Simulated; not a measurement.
All-electron atom: Ds in [Rn] 5f14 6d8 7s2 (a chosen configuration; the ground configuration is not known). All-electron calculation, scalar-relativistic Kohn-Sham, PBE, spin-unpolarised, spherical densities, finite nucleus; Fermi nuclear charge, rms radius 6.05 fm (estimated from 0.836 A^(1/3) + 0.57 fm). Program: a radial shooting solver on a logarithmic mesh with Libxc functionals.

Radial electron density D(r) = 4 pi r^2 rho(r):

```
   r/bohr * D(r) (the largest magnitude, 228, reaches the edge; | marks zero)
 0.000626 |        *
0.0008552 |            *
 0.001168 |                *
 0.001596 |                      *
  0.00218 |                            *
 0.002979 |                                  *
  0.00407 |                                       *
  0.00556 |                                         *
 0.007595 |                                       *
  0.01038 |                                   *
  0.01418 |                                  *
  0.01937 |                                         *
  0.02646 |                                                    *
  0.03614 |                                                     *
  0.04938 |                                             *
  0.06746 |                                             *
  0.09216 |                                                      *
   0.1259 |                                           *
    0.172 |                                     *
    0.235 |                                         *
    0.321 |                       *
   0.4386 |                *
   0.5992 |               *
   0.8186 |        *
    1.118 |    *
    1.528 |  *
    2.087 |*
    2.851 |*
    3.895 *
    5.322 *
     7.27 *
```

D(r) has 5 maxima, at r = 0.00556, 0.0321, 0.0929, 0.219, 0.507 bohr, and minima at 0.0127, 0.0570, 0.159, 0.421 bohr, inside which lie 1.78, 10.56, 30.27, 62.91 electrons.

Time and hardware: the run behind this took 0.21 s of wall time on one thread (processor not recorded).
